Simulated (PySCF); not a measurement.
CH₅N, charge +1, doublet, geometry from GFN2-xTB (a state made from the parent by changing its charge; the spin is typed, not shown lowest); B3LYP/def2-SVP, IEF-PCM(water) run with PySCF.

This input is right and runs as meant.

PySCF was given this input:
```python
from pyscf import gto, scf, dft, solvent

mol = gto.Mole()
mol.atom = '''
    C    -0.669206    0.087840    0.002323
    N     0.687021   -0.111315   -0.014297
    H    -1.224626   -0.712518   -0.487897
    H    -0.942811    1.079228   -0.425973
    H    -1.045985    0.254503    1.037411
    H     1.100847   -0.931003   -0.447075
    H     1.318665    0.561957    0.409675
'''
mol.basis = 'def2-svp'
mol.charge = 1
mol.spin = 1
mol.verbose = 4
mol.build()

mf = dft.UKS(mol)
mf.xc = 'b3lyp'
mf = mf.PCM()
mf.with_solvent.method = 'IEF-PCM'
mf.with_solvent.eps = 78.3553
mf.kernel()
```

It converges to -95.57665 Eh.

Edit:
```diff
 mf.with_solvent.method = 'IEF-PCM'
-mf.with_solvent.eps = 78.3553
+mf.with_solvent.eps = 1.78
 mf.kernel()
```

**Question.** What does the program do after this edit?

**Answer.** The optical dielectric constant of water was typed for the static one. The run ends without an error, but with the wrong result: -95.51256 Eh against -95.57665 Eh for the correct input (40.22 kcal/mol).

Edit:
```diff
 mf = mf.PCM()
-mf.with_solvent.method = 'IEF-PCM'
+mf.with_solvent.method = 'IEFPCM-SMD'
 mf.with_solvent.eps = 78.3553
```

**Question.** Predict the outcome of the edited job.

**Answer.** The model's name is misspelt. The program stops before any SCF cycle: `RuntimeError: Unknown implicit solvent model: IEFPCM-SMD`.
